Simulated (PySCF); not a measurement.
**Levels of Db⁸⁶⁺ from EOM-EA-GCCSD**

Reference: closed-shell Db⁸⁷⁺, [Ar]; one electron is added. Calculated with PySCF 2.14, two-component X2C-1e with screened spin-orbit coupling, an uncontracted even-tempered set (16 s from 14 bohr⁻², ratio 2.6; 15 p from 18 bohr⁻², ratio 2.6; 5 d from 18 bohr⁻², ratio 2.8; 3 f from 260 bohr⁻², ratio 2.8); frozen [Ne]; the 56 highest virtual spinors dropped; of the others 54 kept and the rest restored at second order. No Breit or QED terms. Binding energies in eV.

| level | Koopmans | second order | EOM-CCSD |
| --- | --- | --- | --- |
| 3d3/2 | 12687.3 | 12688.9 | 12688.7 |
| 3d5/2 | 12305.4 | 12306.5 | 12306.3 |

For comparison, the ionisation energy of Db⁸⁶⁺ is 12700 ± 240 eV (theoretical estimate listed by NIST; NIST Atomic Spectra Database, ionization energies).

Only part of the computed levels is shown.
